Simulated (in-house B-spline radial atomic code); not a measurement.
Inner levels of francium as electrons are removed. A shift is the extra binding of the orbital against the neutral atom ([Rn] 7s1). The density at the nucleus is averaged over the nuclear charge. Computed with an all-electron radial atomic-structure program (B-spline basis): Dirac-Hartree-Fock, jj configuration that fills j = l - 1/2 first, finite nuclei.

A number in brackets counts the electrons of a j subshell.

```json
{"ion": "Fr54+", "configuration": "[Ar] 3d10 4s2 4p1/2(2) 4p3/2(1)", "shift of 3d3/2 (eV)": "2870.07", "shift of 2p1/2 (eV)": "3007.63", "shift of 3p3/2 (eV)": "2833.75", "radius of 3d3/2 (bohr)": "0.1416", "radius of 2p1/2 (bohr)": "0.050084", "radius of 3p3/2 (bohr)": "0.16384", "Σ<r²> (bohr²)": "1.0711", "change of density at nucleus (bohr⁻³)": "7863.95"}
{"ion": "Fr55+", "configuration": "[Ar] 3d10 4s2 4p1/2(2)", "shift of 3d3/2 (eV)": "2960.09", "shift of 2p1/2 (eV)": "3109.39", "shift of 3p3/2 (eV)": "2919.96", "radius of 3d3/2 (bohr)": "0.14141", "radius of 2p1/2 (bohr)": "0.050071", "radius of 3p3/2 (bohr)": "0.16367", "Σ<r²> (bohr²)": "0.94212", "change of density at nucleus (bohr⁻³)": "8804.47"}
{"ion": "Fr56+", "configuration": "[Ar] 3d10 4s2 4p1/2(1)", "shift of 3d3/2 (eV)": "3055.1", "shift of 2p1/2 (eV)": "3216.16", "shift of 3p3/2 (eV)": "3013.31", "radius of 3d3/2 (bohr)": "0.14118", "radius of 2p1/2 (bohr)": "0.050065", "radius of 3p3/2 (bohr)": "0.16343", "Σ<r²> (bohr²)": "0.83067", "change of density at nucleus (bohr⁻³)": "7807.62"}
{"ion": "Fr57+", "configuration": "[Ar] 3d10 4s2", "shift of 3d3/2 (eV)": "3150.85", "shift of 2p1/2 (eV)": "3323.91", "shift of 3p3/2 (eV)": "3107.37", "radius of 3d3/2 (bohr)": "0.14095", "radius of 2p1/2 (bohr)": "0.050058", "radius of 3p3/2 (bohr)": "0.16319", "Σ<r²> (bohr²)": "0.72118", "change of density at nucleus (bohr⁻³)": "6778.51"}
{"ion": "Fr58+", "configuration": "[Ar] 3d10 4s1", "shift of 3d3/2 (eV)": "3246.14", "shift of 2p1/2 (eV)": "3430.95", "shift of 3p3/2 (eV)": "3199.74", "radius of 3d3/2 (bohr)": "0.14074", "radius of 2p1/2 (bohr)": "0.050046", "radius of 3p3/2 (bohr)": "0.16297", "Σ<r²> (bohr²)": "0.61048", "change of density at nucleus (bohr⁻³)": "-12455.4"}
{"ion": "Fr59+", "configuration": "[Ar] 3d10", "shift of 3d3/2 (eV)": "3342.1", "shift of 2p1/2 (eV)": "3538.86", "shift of 3p3/2 (eV)": "3292.71", "radius of 3d3/2 (bohr)": "0.14053", "radius of 2p1/2 (bohr)": "0.050034", "radius of 3p3/2 (bohr)": "0.16274", "Σ<r²> (bohr²)": "0.50147", "change of density at nucleus (bohr⁻³)": "-32078.5"}
{"ion": "Fr60+", "configuration": "[Ar] 3d3/2(4) 3d5/2(5)", "shift of 3d3/2 (eV)": "3503.18", "shift of 2p1/2 (eV)": "3737.18", "shift of 3p3/2 (eV)": "3434.65", "radius of 3d3/2 (bohr)": "0.13964", "radius of 2p1/2 (bohr)": "0.050013", "radius of 3p3/2 (bohr)": "0.16198", "Σ<r²> (bohr²)": "0.47206", "change of density at nucleus (bohr⁻³)": "-30494.7"}
{"ion": "Fr61+", "configuration": "[Ar] 3d3/2(4) 3d5/2(4)", "shift of 3d3/2 (eV)": "3665.84", "shift of 2p1/2 (eV)": "3937.73", "shift of 3p3/2 (eV)": "3577.83", "radius of 3d3/2 (bohr)": "0.13877", "radius of 2p1/2 (bohr)": "0.049991", "radius of 3p3/2 (bohr)": "0.16122", "Σ<r²> (bohr²)": "0.44339", "change of density at nucleus (bohr⁻³)": "-28883.6"}
{"ion": "Fr62+", "configuration": "[Ar] 3d3/2(4) 3d5/2(3)", "shift of 3d3/2 (eV)": "3830.08", "shift of 2p1/2 (eV)": "4140.5", "shift of 3p3/2 (eV)": "3722.26", "radius of 3d3/2 (bohr)": "0.13791", "radius of 2p1/2 (bohr)": "0.049968", "radius of 3p3/2 (bohr)": "0.16047", "Σ<r²> (bohr²)": "0.41542", "change of density at nucleus (bohr⁻³)": "-27244.9"}
{"ion": "Fr63+", "configuration": "[Ar] 3d3/2(4) 3d5/2(2)", "shift of 3d3/2 (eV)": "3995.88", "shift of 2p1/2 (eV)": "4345.49", "shift of 3p3/2 (eV)": "3867.93", "radius of 3d3/2 (bohr)": "0.13707", "radius of 2p1/2 (bohr)": "0.049945", "radius of 3p3/2 (bohr)": "0.15972", "Σ<r²> (bohr²)": "0.38814", "change of density at nucleus (bohr⁻³)": "-25578.9"}
{"ion": "Fr64+", "configuration": "[Ar] 3d3/2(4) 3d5/2(1)", "shift of 3d3/2 (eV)": "4163.25", "shift of 2p1/2 (eV)": "4552.7", "shift of 3p3/2 (eV)": "4014.85", "radius of 3d3/2 (bohr)": "0.13623", "radius of 2p1/2 (bohr)": "0.049921", "radius of 3p3/2 (bohr)": "0.15898", "Σ<r²> (bohr²)": "0.36152", "change of density at nucleus (bohr⁻³)": "-23885.2"}
{"ion": "Fr65+", "configuration": "[Ar] 3d3/2(4)", "shift of 3d3/2 (eV)": "4332.2", "shift of 2p1/2 (eV)": "4762.12", "shift of 3p3/2 (eV)": "4163.01", "radius of 3d3/2 (bohr)": "0.1354", "radius of 2p1/2 (bohr)": "0.049896", "radius of 3p3/2 (bohr)": "0.15824", "Σ<r²> (bohr²)": "0.33554", "change of density at nucleus (bohr⁻³)": "-22164.1"}
{"ion": "Fr66+", "configuration": "[Ar] 3d3/2(3)", "shift of 3d3/2 (eV)": "4503.31", "shift of 2p1/2 (eV)": "4974.1", "shift of 3p3/2 (eV)": "4319.29", "radius of 3d3/2 (bohr)": "0.13455", "radius of 2p1/2 (bohr)": "0.049845", "radius of 3p3/2 (bohr)": "0.15743", "Σ<r²> (bohr²)": "0.31135", "change of density at nucleus (bohr⁻³)": "-20256.3"}
{"ion": "Fr67+", "configuration": "[Ar] 3d3/2(2)", "shift of 3d3/2 (eV)": "4676.02", "shift of 2p1/2 (eV)": "5188.25", "shift of 3p3/2 (eV)": "4476.86", "radius of 3d3/2 (bohr)": "0.13372", "radius of 2p1/2 (bohr)": "0.049792", "radius of 3p3/2 (bohr)": "0.15663", "Σ<r²> (bohr²)": "0.28775", "change of density at nucleus (bohr⁻³)": "-18317.5"}
```

Run times: 15 timed runs behind this took 0.19 to 1.9 s of wall time each (median 0.4 s), on one thread (processor not recorded).
